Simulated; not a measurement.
Results of a calculation; reference values are marked as such.
Initial-state core-level shifts of the protactinium ion Pa+ when its valence configuration changes from [Rn] 5f2 7s2. Level of theory: Dirac Kohn-Sham, PBE, spin-unpolarised, spherical densities, point nucleus; open shells fill j = l - 1/2 first (a radial shooting solver on a logarithmic mesh with Libxc functionals). Shifts are changes of the shell-averaged eigenvalues in eV (positive: less bound).

valence                       3p       4f      5d      6s
5f1 6d1 7s2               -4.958   -4.923  -4.394  -2.849
5f1 7s2 7p1               -7.646   -7.594  -7.035  -5.390
5f3 7s1                   +5.414   +5.400  +5.082  +3.907
5f2 6d1 7s1               +1.452   +1.443  +1.460  +1.457
5f1.5 7s1.5 7p1           -4.162   -4.142  -3.889  -3.118
5f2 6d0.5 7s1.5           +0.742   +0.737  +0.745  +0.740
5f2 7s1 7p1               -0.936   -0.937  -0.932  -0.936
5f1.5 6d0.5 7s1.5 7p0.5   -2.875   -2.862  -2.615  -1.876
6d2 7s2                  -10.449  -10.348  -9.109  -5.769

Run times: 10 timed runs behind this took 0.27 to 0.33 s of wall time each (median 0.29 s), on one thread (processor not recorded).
